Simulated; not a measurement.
The numbers below are computed, except where a source is named.
Species: Ta61+. Configuration: [Ne] 3s1 3d1 (not the ground configuration).

Level of theory: scalar-relativistic Kohn-Sham, Wu-Cohen GGA, spin-polarised, spherical densities, point nucleus; open shells are filled with parallel spins first (spin-orbit coupling, left out, can overturn this in heavy ions) (a radial shooting solver on a logarithmic mesh with Libxc functionals).

Energy parts (hartree):
| part | energy |
|---|---|
| total | -11206.1589 |
| kinetic | 12642.7940 |
| electron-nucleus | -24641.7038 |
| Hartree | 934.4385 |
| exchange-correlation | -141.6876 |

Orbitals (lengths in bohr, moments of r in powers of bohr; r(90%) holds 90 % of the orbital's charge):
orbital  occ.  eigenvalue (hartree)       <r^4>      <r>  r(90%)      <r^2>
1s up       1             -2664.103   6.174e-07  0.01865  0.0339  0.0004777
1s down     1             -2663.936   6.174e-07  0.01865  0.0339  0.0004778
2s up       1             -603.2934  0.00008740  0.07788   0.120   0.007159
2s down     1             -602.8346  0.00008708  0.07782   0.120   0.007148
2p up       3             -552.2873  0.00006681  0.06936   0.113   0.005855
2p down     3             -551.9064  0.00006651  0.06930   0.113   0.005844
3s up       1             -247.8114    0.002298   0.1867   0.271    0.03970
3s down     0             -246.3471    0.002301   0.1867   0.271    0.03971
3d up       1             -219.7825    0.001448   0.1609   0.244    0.02976
3d down     0             -218.4840    0.001443   0.1606   0.244    0.02968

The highest occupied level is 3d up at -5980.6 eV. The configuration is held as typed, so some empty levels lie below it. Spin moment in Bohr magnetons: 2. Summed over all electrons, <r^2> = 0.1198 bohr^2, which gives a Langevin (diamagnetic) susceptibility term of -0.0949 x 10^-6 cm^3/mol.

Time and hardware: the calculation behind this needed 0.16 s of wall time on one thread of Arm Neoverse N1. The host was shared, so the time is rough.
